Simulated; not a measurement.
Species: Te14+. Configuration: [Kr] 4d2. Method: non-relativistic Kohn-Sham, LDA (Slater exchange, Perdew-Wang correlation), spin-unpolarised, spherical densities, point nucleus; relativity is left out, which matters for an element this heavy; computed with a radial shooting solver on a logarithmic mesh with Libxc functionals.

Radial electron density D(r) = 4 pi r^2 rho(r):

r (bohr)  D(r) (e/bohr)
0.002327          5.288
0.002624          6.519
0.002982          8.113
0.003389          10.05
0.003821          12.21
0.004343          14.94
0.004936          18.15
0.005566          21.62
0.006326          25.81
0.00719           30.49
0.008106          35.27
0.009213          40.65
0.01047           46.16
0.01181           51.21
0.01342           56.17
0.01525           60.37
0.0172            63.30
0.01954           65.09
0.02221           65.38
0.02504           64.38
0.02846           62.32
0.03235           59.91
0.03648           58.15
0.04146           57.75
0.04712           59.63
0.05312           63.68
0.06038           69.96
0.06862           76.93
0.07737           82.34
0.08794           85.04
0.09995           83.39
0.1127            78.08
0.1281            70.27
0.1456            63.27
0.1641            60.06
0.1865            61.34
0.212             65.99
0.239             70.04
0.2717            69.98
0.3088            63.19
0.3482            51.69
0.3957            37.77
0.4497            26.63
0.5071            21.01
0.5763            19.51
0.655             19.73
0.7385            18.83
0.8394            15.57
0.954             10.78
1.076             6.399
1.222             3.001
1.389             1.126
1.567            0.3607
1.78            0.08308
2.024           0.01438
2.282          0.002089
2.593         0.0001909

D(r) has 4 maxima, at r = 0.0213, 0.0894, 0.255, 0.655 bohr, and minima at 0.0398, 0.169, 0.581 bohr, inside which lie 2.00, 11.28, 29.47 electrons.

The calculation behind this needed 0.08 s of wall time on one thread (processor not recorded).
